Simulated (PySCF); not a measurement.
Species: Cu(PH3)(CN), CH₃CuNP (singlet state).
Bonds: Cu1–P2, Cu1–C6, C6–N7. Hydrogens: H3, H4, H5 on P2.

Method used: PySCF, PBE0-D3(BJ)/def2-SVP geometry optimisation, gas phase.

(1) How far are the bound atoms from Cu1?

(2) What is the shape at Cu1?

(3) What are the other bond lengths?

(4) Give some angles away from the centre.

(5) What are the rotational constants (commonest isotopes, rigid rotor)?

Answers

(1) 2 atoms: C6 1.871 Å, P2 2.211 Å. The nearest atom not counted as bound is N7, at 3.04 Å.

(2) Linear: angle 179.8°.

(3) P2–H3, P2–H4, P2–H5 1.418 Å; C6–N7 1.165 Å.

(4) Cu1–C6–N7 179.8°.

(5) A = 108602, B = 1448, C = 1448 MHz: a prolate symmetric top.

Point group: C3v (every atom within 0.08 Å of its image). Charge 0, singlet. Stationary, but not proved a minimum.

On Arm Neoverse V1, one thread (shared host), this took 12 s wall. This is the geometry optimisation.

---

(LiF)4 ring, Li₄F₄.
Bonds: Li1–F2, Li1–F8, F2–Li3, Li3–F4, F4–Li5, Li5–F6, F6–Li7, Li7–F8.

Computed, not measured: PBE0-D3(BJ)/def2-SVP geometry optimisation, gas phase in PySCF 2.14.0.

(1) How far are the bound atoms from Li1?

(2) What is the shape at Li1?

(3) Give some angles away from the centre.

Results:

(1) 2 atoms: F2 1.676 Å, F8 1.676 Å. The nearest atom not counted as bound is Li3, at 3.02 Å (others tie with it).

(2) Bent: angle 140.3°.

(3) Li1–F2–Li3 128.6°, F2–Li3–F4 142.6°, Li3–F4–Li5 128.0°, F4–Li5–F6 141.0°.

Charge 0, singlet. Whether it is a minimum is left open (no frequencies).

One conformer stands for the species.
